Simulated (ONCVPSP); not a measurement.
**PBE ONCV dataset for lanthanum (La), fully relativistic all-electron reference.**

```json
{"Element": "lanthanum (La)", "Generator": "ONCVPSP 4.0.1", "Type": "optimised norm-conserving Vanderbilt (ONCV)", "Functional": "PBE", "Relativity": "fully relativistic", "Frozen core": "[Kr] 4d10", "Valence charge": "11", "Reference configuration": "5s2 5p6 5d1 6s1 (charge +1)", "Partial waves": "5s+6s: rc 2.80 bohr, ncon 4, nbas 7, qcut 5.5 1/bohr, 2 projectors; 5p: rc 2.90 bohr, ncon 4, nbas 8, qcut 3.9 1/bohr, 1 projector; 5d: rc 3.10 bohr, ncon 4, nbas 9, qcut 5.3 1/bohr, 3 projectors, debl 0.6 Ha; f scattering state at 0.05 Ha: rc 2.95 bohr, ncon 4, nbas 7, qcut 4.3 1/bohr, 2 projectors, debl 3.6 Ha", "Local potential": "polynomial inside 2.65 bohr (lpopt 4, dvloc0 6 Ha)", "Core correction": "none"}
```

Open shells are filled in proportion to 2j + 1.

In the f channel the program set the typed energies aside and used -0.369, 3.231 Ha (j = l + 1/2; the other j can differ).

All-electron outer shells of the reference configuration (PBE, scalar-relativistic, ld1.x):

```csv
shell,level (eV),outermost node (bohr),outermost maximum (bohr)
5s,-44.74,0.77,1.41
5p,-28.20,0.83,1.58
5d,-8.51,0.95,2.19
6s,-8.34,1.85,3.60
```

Calculated quality:

```
Cutoffs needed           : 8.2 Ha and 10 Ha (the cutoffs (Ha) at which the residual kinetic energy of the hardest occupied pseudo-wave falls to 1 and 0.1 mHa per electron) The cutoffs count occupied waves only; projector 2 of the f channel, the hardest unoccupied one, needs 33 Ha at the loose tolerance.
Ghost test               : no bound ghost flagged; GHOST(+) flagged for f7/2 at 467.5 eV, f5/2 at 467.5 eV
Largest excitation error : -75 meV (all-electron minus pseudo) for 5s2 5p5 5d1 6s2, out of 4 test configurations
```

Generation and tests took about 9.3 s on one core of a shared server CPU.
